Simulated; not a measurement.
Reaction (substitution at a C–C bond): `CCC#CCC` + `O[SiH](F)[SiH3]` → `CO[SiH](F)[SiH3]` + `CC#CCC`

Calculated with an electronic-structure code (gas phase, PBE0-D4/def2-TZVP geometries, no zero-point term in ΔE). CBS: MP2 limit from def2 TZ/QZ plus the TZ coupled-cluster correction, frozen cores. Functionals use def2-TZVPP. B3LYP here is the variant with VWN-RPA as its local correlation; programs differ in this. HSE06 is defined as in plane-wave codes. One conformer a species, not always the lowest.

Problem. Is it downhill or uphill in electronic energy at CCSD(T)/CBS, and by how much? (Best estimate.)

Solution. The program gave: Uphill: ΔE = +54.0 kJ/mol.

Problem. What do these levels give: LDA (SPW92), PBE-D4, revPBE-D4, r2SCAN-D4, B3LYP-D4, HSE06-D4, PBE-QIDH, PBE, HSE06, BHLYP, LC-ωPBE, HF/def2-TZVPP? (Estimate.)

Solution. The calculation gave: LDA (SPW92) 51.1, PBE-D4 48.4, revPBE-D4 48.5, r2SCAN-D4 49.2, B3LYP-D4 44.4, HSE06-D4 50.5, PBE-QIDH 54.2, PBE 48.3, HSE06 50.5, BHLYP 45.6, LC-ωPBE 50.6, HF/def2-TZVPP 42.8 kJ/mol.

Largest T1 diagnostic among the species: 0.013.

Leaving LDA and LC-ωPBE aside and taking each functional with its dispersion term where it has one, the values, not all of them listed here, spread over 12.0 kJ/mol, from BLYP-D4 to PBE-QIDH. From BLYP to BHLYP (50 % exact exchange), in def2-TZVPP and without D4, ΔE moves by +3.8 kJ/mol.

Wall times of runs on species here: PBE0-D4/def2-TZVP vibrational analysis (4 runs), 2.7 to 5 min each. They ran on 2 to 4 threads of various AMD EPYC, Arm Neoverse and Intel Xeon processors (where recorded), plus one NVIDIA H100 GPU for one of the runs. Some shared hosts and GPUs; development build.
